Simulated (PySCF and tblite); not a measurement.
4 regioisomers of C7H11F:

| isomer | SMILES |
| --- | --- |
| A | [F:1][CH:2]1[CH2:3][CH2:4][CH:5]=[CH:6][CH2:7][CH2:8]1 |
| B | [F:1][C:2]1=[CH:3][CH2:4][CH2:5][CH2:6][CH2:7][CH2:8]1 |
| C | [F:1][C@@H:2]1[CH2:3][CH:4]=[CH:5][CH2:6][CH2:7][CH2:8]1 |
| D | [F:1][C@@H:2]1[CH:3]=[CH:4][CH2:5][CH2:6][CH2:7][CH2:8]1 |

Computed spectrum of one of them (conformer average at 298.15 K; GFN2-xTB geometries, energies TPSS/cc-pVDZ (IEF-PCM, chloroform) (D3(BJ) added where defined), GIAO shieldings KT2/pcSseg-1 (IEF-PCM, chloroform), starting guess atom; references on GFN2-xTB geometries), in ppm: ¹H (against TMS): 6.31 (1H), 6.21 (1H), 5.75 (1H), 2.48 (1H), 2.24 (1H), 2.22 (1H), 2.06 (1H), 1.83 (1H), 1.83 (1H), 1.71 (1H), 1.38 (1H). ¹³C (against TMS): 137.6 (1C), 132.1 (1C), 98.1 (1C), 39.9 (1C), 34.1 (1C), 33.6 (1C), 32.1 (1C). Of the H, only those on carbon are given.

(1) Which isomer is it?

Unscaled ¹⁹F shifts at such levels can be off by tens of ppm; differences between conformers or isomers are more reliable. Shifts are unscaled: against experiment ¹³C can be off by 15 ppm or more and ¹H by 0.8 ppm.

Answers

(1) D. Signals are matched in order of shift, without assignment. After a straight-line scaling (slope 0.85 to 1.15) of computed carbon shifts, the largest errors are A 6.2 ppm (at 34.1), B 52.8 ppm (at 98.1), C 6.2 ppm (at 98.1), D 3.7 ppm (at 98.1). Assigned: ¹H (against TMS): 6.31 (H3, 1H), 6.21 (H4, 1H), 5.75 (H2, 1H), 2.48 (H5a, 1H), 2.24 (H5b, 1H), 2.22 (H7a, 1H), 2.06 (H8a, 1H), 1.83 (H7b, 1H), 1.83 (H8b, 1H), 1.71 (H6a, 1H), 1.38 (H6b, 1H). ¹³C (against TMS): 137.6 (C3), 132.1 (C4), 98.1 (C2), 39.9 (C8), 34.1 (C5), 33.6 (C7), 32.1 (C6). For comparison, at another level (GFN2-xTB geometries, energies PBE0/pcSseg-1 (IEF-PCM, acetonitrile) (D3(BJ) added where defined), GIAO shieldings PBE0/pcSseg-1 (IEF-PCM, acetonitrile)) the isomers give: A: ¹H (against TMS): 6.35 (H5/H6, 2H), 5.12 (H2, 1H), 2.52 (H4a/H7a, 2H), 2.10 (H4b/H7b, 2H), 1.98 (H3a/H8a, 2H), 1.76 (H3b/H8b, 2H). ¹³C (against TMS): 142.9 (C5/C6), 99.4 (C2), 37.1 (C3/C8), 25.4 (C4/C7). ¹⁹F (against CFCl3): -201.6 (F1). B: ¹H (against TMS): 5.83 (H3, 1H), 2.57 (H8, 2H), 2.18 (H4, 2H), 1.78 (H6, 2H), 1.65 (H7, 2H), 1.55 (H5, 2H). ¹³C (against TMS): 178.3 (C2), 115.6 (C3), 36.5 (C6), 35.4 (C8), 31.5 (C5), 29.6 (C7), 27.7 (C4). ¹⁹F (against CFCl3): -93.1 (F1). C: ¹H (against TMS): 6.54 (H5, 1H), 6.18 (H4, 1H), 4.65 (H2, 1H), 2.80 (H3a, 1H), 2.68 (H3b, 1H), 2.33 (H8a, 1H), 2.30 (H6a, 1H), 2.20 (H6b, 1H), 1.97 (H8b, 1H), 1.75 (H7a, 1H), 1.34 (H7b, 1H). ¹³C (against TMS): 147.3 (C5), 135.4 (C4), 94.8 (C2), 44.4 (C8), 39.5 (C3), 32.0 (C6), 27.9 (C7). ¹⁹F (against CFCl3): -198.2 (F1). D: ¹H (against TMS): 6.45 (H3, 1H), 6.41 (H4, 1H), 5.66 (H2, 1H), 2.35 (H5a, 1H), 2.15 (H5b, 1H), 2.05 (H7a, 1H), 2.04 (H8a, 1H), 1.76 (H8b, 1H), 1.76 (H7b, 1H), 1.64 (H6a, 1H), 1.24 (H6b, 1H). ¹³C (against TMS): 146.1 (C3), 141.9 (C4), 98.4 (C2), 39.0 (C8), 32.5 (C5), 31.8 (C7), 30.4 (C6). ¹⁹F (against CFCl3): -207.2 (F1).

Time and hardware: the run behind this (19 atoms in its input) took 8.3 min (wall time) on one thread of Arm Neoverse V1, with a peak memory of 1.1 GiB. The host was shared, so the time is rough.
